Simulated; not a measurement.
Input (CCSD(T)/STO-3G):

Input:
```yaml
crystal:
  periodic: [false, false, false]
  atoms:
    - {symbol: C, position_ang: [-4.02398704, 0.69800564, -0.42314048]}
    - {symbol: C, position_ang: [-2.63203281, 0.91684219, 0.16232699]}
    - {symbol: C, position_ang: [-1.61611800, -0.12222477, -0.30637080]}
    - {symbol: C, position_ang: [-0.22191516, 0.08963301, 0.28131785]}
    - {symbol: C, position_ang: [0.77841181, -0.95448278, -0.19964380]}
    - {symbol: S, position_ang: [2.45132780, -0.80504277, 0.50000519]}
    - {symbol: C, position_ang: [3.01480643, 0.71624216, -0.30868972]}
    - {symbol: H, position_ang: [-4.72891528, 1.45378513, -0.07215170]}
    - {symbol: H, position_ang: [-4.00285433, 0.74366553, -1.51471211]}
    - {symbol: H, position_ang: [-4.41860925, -0.28138080, -0.14202533]}
    - {symbol: H, position_ang: [-2.27375268, 1.91591259, -0.10643952]}
    - {symbol: H, position_ang: [-2.68631201, 0.89773285, 1.25550698]}
    - {symbol: H, position_ang: [-1.55818347, -0.10213366, -1.40050183]}
    - {symbol: H, position_ang: [-1.97423499, -1.12308176, -0.04005610]}
    - {symbol: H, position_ang: [0.13134900, 1.08951753, 0.01401768]}
    - {symbol: H, position_ang: [-0.26881837, 0.06028162, 1.37316365]}
    - {symbol: H, position_ang: [0.85646068, -0.94592958, -1.29003584]}
    - {symbol: H, position_ang: [0.44900146, -1.95493648, 0.08902801]}
    - {symbol: H, position_ang: [4.05653531, 0.85616615, -0.02350050]}
    - {symbol: H, position_ang: [2.44455942, 1.58523999, 0.01659462]}
    - {symbol: H, position_ang: [2.95753819, 0.62175231, -1.39377119]}
basis:
  gaussian:
    orbitals: STO-3G
magnetization: {spin_polarized: false}
correlation: {method: ccsd_t, electrons: outside_noble_gas}
```

Output:

```
Functional definition: HF
integrals: 0.02 GiB planned
724 factors; integrals over basis functions are off by at most 4.6e-5 eV
0.18 GiB of device memory are held for the factors and their scratch space
mean field: 0.25 GiB planned
mean field evaluation 1: about -17026.6071 eV, gradient 2.1e1 eV
mean field evaluation 2: about -17027.0515 eV, gradient 2.1e1 eV
mean field evaluation 4: about -17028.8808 eV, gradient 1.4e0 eV
mean field evaluation 8: about -17028.8886 eV, gradient 2.3e-6 eV
mean field -17028.88863325 eV, -625.8001146766 hartree, gradient 8.1e-7 eV, S^2 0.000000; 0 other end points of the search recorded, 0 dependent functions left out
11 core orbitals not correlated
reference -17028.88863325 eV, -625.8001146766 hartree; 22, 22 occupied and 20, 20 virtual orbitals, 724 factors
second order -9.15384745 eV of doubles, -0.00000000 eV of singles
coupled cluster: 0.16 GiB planned
cycle   1  -11.14561449 eV  change    -2.0e0 eV  update   9.8e-2
cycle   2  -12.05719105 eV  change   -9.1e-1 eV  update   3.7e-2
cycle   3  -12.11516264 eV  change   -5.8e-2 eV  update   6.7e-3
cycle   4  -12.12263628 eV  change   -7.5e-3 eV  update   1.9e-3
cycle   5  -12.12232480 eV  change    3.1e-4 eV  update   4.6e-4
cycle   6  -12.12221488 eV  change    1.1e-4 eV  update   1.0e-4
cycle   7  -12.12221151 eV  change    3.4e-6 eV  update   3.8e-5
perturbative correction -0.07479772 eV, -0.0027487656 hartree
Total energy: -17041.08564248 eV, -626.2483464985 hartree
```
